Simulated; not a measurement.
The indium ion In2+, configuration [Kr] 4d10 5s1. Method: Dirac Kohn-Sham, PBE, spin-unpolarised, spherical densities, point nucleus; computed with a radial shooting solver on a logarithmic mesh with Libxc functionals.

Unscreened Slater integrals over Kohn-Sham orbitals (cm^-1). Large and small components are both included.

integral          value
F0(5s1/2,5s1/2)   84424
F0(5s1/2,4d5/2)  102740
G2(5s1/2,4d5/2)   15717
F0(5s1/2,4d3/2)  102940
G2(5s1/2,4d3/2)   15197
F0(5s1/2,4p3/2)  105790
G1(5s1/2,4p3/2)  7064.8
F0(4d5/2,4d5/2)  169980
F2(4d5/2,4d5/2)   84726
F4(4d5/2,4d5/2)   55499
F0(4d5/2,4d3/2)  171060
F2(4d5/2,4d3/2)   85270
G2(4d5/2,4d3/2)   85214
G4(4d5/2,4d3/2)   55833
F0(4d5/2,4p3/2)  187790
F2(4d5/2,4p3/2)   93403
G1(4d5/2,4p3/2)  118230
G3(4d5/2,4p3/2)   72462
F0(4d3/2,4d3/2)  172180
F2(4d3/2,4d3/2)   85844
F0(4d3/2,4p3/2)  189250
F2(4d3/2,4p3/2)   94435
G1(4d3/2,4p3/2)  119770
G3(4d3/2,4p3/2)   73448
F0(4p3/2,4p3/2)  212070
F2(4p3/2,4p3/2)  111080

Time and hardware: the run behind this took 0.17 s on one thread (processor not recorded).
